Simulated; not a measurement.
Program: an electronic-structure code.

The input (input.yaml):

```yaml
crystal:
  periodic: [false, false, false]
  atoms:
    - { symbol: B, position_ang: [-0.062369, -0.313519, 0.234589] }
    - { symbol: O, position_ang: [-0.926337, -0.900845, 1.093343] }
    - { symbol: H, position_ang: [-1.801138, -0.484066, 1.060344] }
    - { symbol: Cl, position_ang: [1.568551, -1.036302, 0.104918] }
    - { symbol: Cl, position_ang: [-0.635497, 0.770747, -1.078381] }
    - { symbol: O, position_ang: [0.473421, 1.340905, 1.718868] }
    - { symbol: C, position_ang: [1.456751, 2.320854, 1.367988] }
    - { symbol: H, position_ang: [2.393008, 1.855407, 1.035695] }
    - { symbol: H, position_ang: [1.033939, 2.896756, 0.542921] }
    - { symbol: H, position_ang: [1.65592, 2.993911, 2.210782] }
    - { symbol: H, position_ang: [0.830551, 0.784751, 2.429634] }
magnetization:
  spin_polarized: true
  initial_magnetization: 1
basis:
  gaussian: { orbitals: "6-31G*" }
hamiltonian:
  xc: b3lyp
neb:
  order_check: false
  images: 8
  f_tol: 0.05
  max_iterations: 8
  climbing: false
  final_atoms:
    - { symbol: B, position_ang: [0.22295307, 0.83222753, -0.1327891] }
    - { symbol: O, position_ang: [-0.44647815, -0.37591281, 2.07596322] }
    - { symbol: H, position_ang: [-0.47674362, -1.30045632, 1.78338784] }
    - { symbol: Cl, position_ang: [1.48628965, -0.37052781, -0.52843455] }
    - { symbol: Cl, position_ang: [-1.38164292, 0.65438939, -0.89524873] }
    - { symbol: O, position_ang: [0.46468073, 1.95486689, 0.54433799] }
    - { symbol: C, position_ang: [1.65407521, 2.18028444, 1.30712677] }
    - { symbol: H, position_ang: [1.68716685, 1.48127966, 2.14761963] }
    - { symbol: H, position_ang: [2.54484144, 2.05273678, 0.68469813] }
    - { symbol: H, position_ang: [1.6043965, 3.20688134, 1.67586569] }
    - { symbol: H, position_ang: [-1.37273874, -0.08717009, 2.0581741] }
  initial_path:
    images:
      - { positions_ang: [[-0.062369, -0.313519, 0.234589], [-0.926337, -0.900845, 1.093343], [-1.801138, -0.484066, 1.060344], [1.568551, -1.036302, 0.104918], [-0.635497, 0.770747, -1.078381], [0.473421, 1.340905, 1.718868], [1.456751, 2.320854, 1.367988], [2.393008, 1.855407, 1.035695], [1.033939, 2.896756, 0.542921], [1.65592, 2.993911, 2.210782], [0.830551, 0.784751, 2.429634]] }
      - { positions_ang: [[-0.02249248, -0.26300643, 0.18870859], [-0.76099811, -0.6730567, 1.23919235], [-1.65679274, -0.39349694, 1.25810417], [1.63319455, -0.86488316, -0.05124111], [-0.78514174, 0.57060816, -1.0976964], [0.47536349, 1.38326445, 1.43581676], [1.42982752, 2.23299418, 1.39942879], [2.25521247, 1.67060735, 1.24707321], [1.28216334, 2.82322333, 0.66961543], [1.45482304, 2.88305193, 2.22211324], [0.68164067, 0.85929282, 2.20958596]] }
      - { positions_ang: [[0.01738404, -0.21249386, 0.14282818], [-0.59565923, -0.44526839, 1.3850417], [-1.51244748, -0.30292788, 1.45586434], [1.6978381, -0.69346433, -0.20740021], [-0.93478648, 0.37046931, -1.1170118], [0.47730598, 1.42562391, 1.15276552], [1.40290403, 2.14513437, 1.43086958], [2.11741694, 1.4858077, 1.45845143], [1.53038768, 2.74969066, 0.79630986], [1.25372608, 2.77219286, 2.23344448], [0.53273033, 0.93383465, 1.98953792]] }
      - { positions_ang: [[0.05726056, -0.16198129, 0.09694777], [-0.43032034, -0.21748009, 1.53089105], [-1.36810222, -0.21235882, 1.65362451], [1.76248166, -0.52204549, -0.36355932], [-1.08443122, 0.17033047, -1.1363272], [0.47924846, 1.46798336, 0.86971429], [1.37598055, 2.05727455, 1.46231038], [1.97962141, 1.30100805, 1.66982964], [1.77861203, 2.67615799, 0.92300429], [1.05262912, 2.6613338, 2.24477573], [0.38382, 1.00837647, 1.76948988]] }
      - { positions_ang: [[0.09713708, -0.11146872, 0.05106735], [-0.26498145, 0.01030821, 1.6767404], [-1.22375696, -0.12178976, 1.85138468], [1.82712521, -0.35062666, -0.51971843], [-1.23407596, -0.02980838, -1.15564261], [0.48119095, 1.51034281, 0.58666305], [1.34905706, 1.96941474, 1.49375117], [1.84182588, 1.11620841, 1.88120785], [2.02683637, 2.60262532, 1.04969872], [0.85153216, 2.55047473, 2.25610697], [0.23490967, 1.0829183, 1.54944184]] }
      - { positions_ang: [[0.12883953, 0.01583645, 0.01024756], [-0.2116638, 0.06863401, 1.78592042], [-1.07660203, -0.21249979, 1.93172289], [1.81798506, -0.27665175, -0.59009093], [-1.31698106, -0.042737, -1.13529458], [0.48021981, 1.5785608, 0.45615971], [1.37098197, 1.9537959, 1.48698881], [1.76339908, 1.0746387, 2.00475503], [2.19471442, 2.5088454, 1.06545173], [0.84580732, 2.5741381, 2.19667182], [-0.0099003, 0.98603817, 1.50816852]] }
      - { positions_ang: [[0.15236791, 0.21993422, -0.0255116], [-0.27036739, -0.04250269, 1.85843112], [-0.92663743, -0.48448892, 1.89463913], [1.73506121, -0.30012076, -0.57467684], [-1.33314652, 0.1315446, -1.07528311], [0.47633504, 1.67263732, 0.47820428], [1.44175528, 2.01041803, 1.4420233], [1.74434103, 1.17629894, 2.04047118], [2.28224617, 2.39481825, 0.97026333], [1.03545462, 2.73232391, 2.06647029], [-0.35060991, 0.71773611, 1.64566992]] }
      - { positions_ang: [[0.1758963, 0.42403199, -0.06127077], [-0.32907098, -0.1536394, 1.93094182], [-0.77667283, -0.75647805, 1.85755536], [1.65213735, -0.32358978, -0.55926274], [-1.34931199, 0.3058262, -1.01527165], [0.47245027, 1.76671385, 0.50024885], [1.51252859, 2.06704017, 1.39705779], [1.72528297, 1.27795918, 2.07618733], [2.36977793, 2.28079109, 0.87507493], [1.22510191, 2.89050972, 1.93626876], [-0.69131952, 0.44943404, 1.78317131]] }
      - { positions_ang: [[0.19942469, 0.62812976, -0.09702994], [-0.38777457, -0.26477611, 2.00345252], [-0.62670822, -1.02846719, 1.8204716], [1.5692135, -0.34705879, -0.54384864], [-1.36547746, 0.48010779, -0.95526019], [0.4685655, 1.86079037, 0.52229342], [1.5833019, 2.12366231, 1.35209228], [1.70622491, 1.37961942, 2.11190348], [2.45730968, 2.16676393, 0.77988653], [1.41474921, 3.04869553, 1.80606722], [-1.03202913, 0.18113197, 1.92067271]] }
      - { positions_ang: [[0.22295307, 0.83222753, -0.1327891], [-0.44647815, -0.37591281, 2.07596322], [-0.47674362, -1.30045632, 1.78338784], [1.48628965, -0.37052781, -0.52843455], [-1.38164292, 0.65438939, -0.89524873], [0.46468073, 1.95486689, 0.54433799], [1.65407521, 2.18028444, 1.30712677], [1.68716685, 1.48127966, 2.14761963], [2.54484144, 2.05273678, 0.68469813], [1.6043965, 3.20688134, 1.67586569], [-1.37273874, -0.08717009, 2.0581741]] }
```

Launched with:

```bash
$ dft run input.yaml --threads 4 --pin off --max-ram 5120MiB --backend cpu --events-out ev --progress --plain --runs-dir out
```

Q: What does the program answer?

A: The input was rejected before any iteration.

```
Error: a molecule whose nuclei and cores have a total charge of 66 cannot have a net charge of 0 together with 1 unpaired electrons
```

Time and hardware: the B3LYP/6-31G* path search behind this (11 atoms in its input) lasted 0.06 s of wall time on 4 threads of AMD EPYC 7R43 (Zen 3), with a peak memory of 0.05 GiB. The host was shared, so the time is rough. The program was a development build.
